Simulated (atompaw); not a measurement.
# LDA (PW92) PAW (atompaw) dataset for fermium (Fm), scalar-relativistic all-electron reference.

```json
{
  "Element": "fermium (Fm)",
  "Generator": "atompaw 4.2.0.5",
  "Type": "PAW",
  "Functional": "LDA (PW92)",
  "Relativity": "scalar-relativistic",
  "Frozen core": "[Xe] 4f14 5d10 5f11",
  "Valence charge": "11",
  "Reference configuration": "6s2 6p6 6d1 7s0.5 7p0 (charge +1.5)",
  "Partial waves": "6s (bound): rc 2.25 bohr; 7s (bound): rc 2.95 bohr; 6p (bound): rc 2.90 bohr; 7p (bound, empty): rc 2.95 bohr; 6d (bound): rc 2.95 bohr; 6d channel at -0.1 Ry: rc 2.95 bohr; 6f channel at 0.5 Ry: rc 2.95 bohr",
  "Local potential": "troulliermartins scheme with l = 4 at 0 Ry, radius 2.40 bohr",
  "Core correction": "smooth core density matched at 2.85 bohr",
  "Augmentation charge": "besselshape compensation charge, radius 2.80 bohr; PAW radius 2.95 bohr; waves and projectors: custom rrkj gramschmidtortho"
}
```

All-electron outer shells of the reference configuration (LDA (PW92), scalar-relativistic, ld1.x):

```csv
shell,level (eV),outermost node (bohr),outermost maximum (bohr)
6s,-75.21,0.66,1.13
6p,-38.98,0.76,1.38
5f,-20.45,0.37,0.82
7s,-13.91,1.47,2.84
6d,-11.30,0.90,2.05
7p,-8.29,1.89,3.84
```

Estimate the cutoffs (Ry, on a coarse ladder) from which the occupation-weighted sum of valence levels, in a spherical-Bessel basis at the reference potential, stays within 10 and 1 mRy of its value at 400 Ry.

12 Ry and 18 Ry.

What does a ghost test show?

No extra level below or beside the all-electron valence levels (s, p, d, f tested).

Is the overlap operator S = 1 + Σ q|β⟩⟨β| positive definite (Bessel basis up to 400 Ry)?

Yes: its lowest eigenvalue is 0.30 (s channel).

The atompaw run behind this needed 22 s (wall time) on one thread (processor not recorded).
